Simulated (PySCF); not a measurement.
PySCF was given this input:
```python
from pyscf import gto, scf, dft

mol = gto.M(
    atom='''
I     1.549197    0.034203   -0.009534
C    -0.570315   -0.012591    0.003510
C    -1.222061   -1.231706   -0.018792
C    -2.606412   -1.256033   -0.010137
C    -3.325915   -0.073429    0.020467
C    -2.658982    1.139785    0.042540
C    -1.274905    1.176579    0.034158
H    -0.661164   -2.153436   -0.042646
H    -3.120447   -2.205375   -0.027461
H    -4.405149   -0.097256    0.027109
H    -3.214161    2.065521    0.066443
H    -0.754981    2.122171    0.051361
''',
    basis='def2-svp',
    ecp={'I': 'def2-svp'},
    charge=0,
    spin=0,
    verbose=4,
)

mf = dft.RKS(mol)
mf.xc = 'revpbe'
mf = mf.density_fit(auxbasis='def2-universal-jkfit')
mf.kernel()
```

Q: Predict the Mulliken (on the basis functions themselves) charges in atom order from DF-REVPBE/def2-SVP in PySCF.

A: I1 0.04, C2 -0.15, C3 0.05, C4 0.02, C5 0.03, C6 0.02, C7 0.05, H8 -0.01, H9 -0.01, H10 -0.02, H11 -0.01, H12 -0.01

Q: What is the computed number of basis functions (DF-REVPBE/def2-SVP)?

A: 135

Q: What is the computed HOMO energy (DF-REVPBE/def2-SVP)?

A: -5.73 eV

Q: What total energy does DF-REVPBE/def2-SVP give?

A: -529.1548 Eh

Q: Give the nuclear repulsion energy at the level DF-REVPBE/def2-SVP.

A: 353.7078 Eh

Q: What is the computed HOMO-LUMO gap (DF-REVPBE/def2-SVP)?

A: 4.19 eV

Q: Roughly what does it cost on one core?

A: around 26 core-seconds (rough).
